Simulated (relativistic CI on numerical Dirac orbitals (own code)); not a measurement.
What each ingredient does to the levels of Es²²⁺

Base calculation: Dirac-Coulomb-Breit CI, separate exchange-only KLI orbitals for each configuration, model QED (radiative potential, 1s self-energy scaled to tabulated hydrogen-like ionisation energies), unscaled Slater integrals.

Configurations in the expansion (outside the closed core [Kr] 4d10): 4f¹⁴5s²5p⁶5d⁹, 4f¹⁴5s²5p⁶5d⁸5f, 4f¹⁴5s²5p⁵5d¹⁰, 4f¹⁴5s²5p⁶5d⁸6s, 4f¹⁴5s²5p⁶5d⁸5g, 4f¹⁴5s5p⁶5d¹⁰, 4f¹⁴5s²5p⁵5d⁹5f, 4f¹⁴5s²5p⁶5d⁸6p, 4f¹⁴5s²5p⁶5d⁷5f6s, 4f¹⁴5s²5p⁶5d⁷6s6p, 4f¹⁴5s²5p⁶5d⁸6d, 4f¹⁴5s²5p⁵5d⁹5g, 4f¹⁴5s5p⁶5d⁹5f, 4f¹⁴5s²5p⁵5d⁹6s, 4f¹⁴5s²5p⁶5d⁸7s, 4f¹⁴5s²5p⁶5d⁷5f5g, 4f¹⁴5s²5p⁶5d⁸6f, 4f¹⁴5s²5p⁶5d⁸7p, 4f¹⁴5s²5p⁶5d⁸7f, 4f¹⁴5s²5p⁵5d⁹6d, 4f¹⁴5s²5p⁶5d⁸8p, 4f¹³5s²5p⁶5d¹⁰, 4f¹⁴5s5p⁶5d⁸6s6p, 4f¹⁴5s²5p⁶5d⁷6s², 4f¹⁴5s²5p⁶5d⁶5f6s², 4f¹⁴5s²5p⁶5d⁶5g6s², 4f¹⁴5s²5p⁵5d⁷5f6s², 4f¹⁴5p⁶5d¹⁰6s, 4f¹⁴5p⁵5d¹⁰5f6s. Double excitations out of closed p, d and f shells are left out; levels of such configurations are missing from the list, as are those of other unlisted configurations, and high levels can miss mixing partners.

The lowest level and the first level of each name with at least 55 % of one term (blank where a level has no safe partner in the second run):

```tsv
Level	Base (cm⁻¹)	Shift (cm⁻¹)
4f¹⁴5s²5p⁶5d⁹ ²D5/2	0	0
4f¹⁴5s²5p⁶5d⁹ ²D3/2	128844	-1311
4f¹⁴5s²5p⁶5d⁸6s ⁴F9/2	1080606	-9714
4f¹⁴5s²5p⁵5d¹⁰ ²P°3/2	1087729	+92956
4f¹⁴5s²5p⁶5d⁸6s ²F7/2	1094738	-9165
4f¹⁴5s²5p⁶5d⁸5f ⁴I°15/2	1151738	-280
4f¹⁴5s²5p⁶5d⁸5f ⁴H°13/2	1160861	+411
4f¹⁴5s²5p⁶5d⁸6s ⁴F7/2	1208238	-9608
4f¹⁴5s²5p⁶5d⁸6s ⁴F5/2	1210015	-9518
4f¹⁴5s²5p⁶5d⁸6s ⁴P3/2	1227745	-9345
4f¹⁴5s²5p⁶5d⁸5f ⁴F°3/2	1234275	-1023
4f¹⁴5s²5p⁶5d⁸6s ²P3/2	1239791	-9000
4f¹⁴5s²5p⁶5d⁸6s ²G9/2	1241472	-9313
4f¹⁴5s²5p⁶5d⁸6s ²G7/2	1244405	-9064
4f¹⁴5s²5p⁶5d⁸6s ²P1/2	1245854	-8827
4f¹⁴5s²5p⁶5d⁸5f ⁴I°11/2	1259608	-112
4f¹⁴5s²5p⁶5d⁸5f ²K°13/2	1273199	+13
```

At this charge energies of transitions that change n are usually good to better than 1 %, and those within a shell (Δn = 0) to a few per cent.

**Question.** One thing was changed in a second run, which moved the levels as shown. Which?
A. configuration mixing switched off
B. QED terms removed
C. Breit term removed

**Answer.** A. Configuration mixing switched off. Without mixing, levels that were pushed by configurations of the same parity and J return to their single-configuration places.

LS names give the leading component of a level, which can be under half, so a name can repeat, a term be missing and a line seem to break the LS rules.

Two timed runs behind this took 10 s of wall time each, on one thread of Arm Neoverse V2. The hosts were shared with other jobs, which can slow a run.
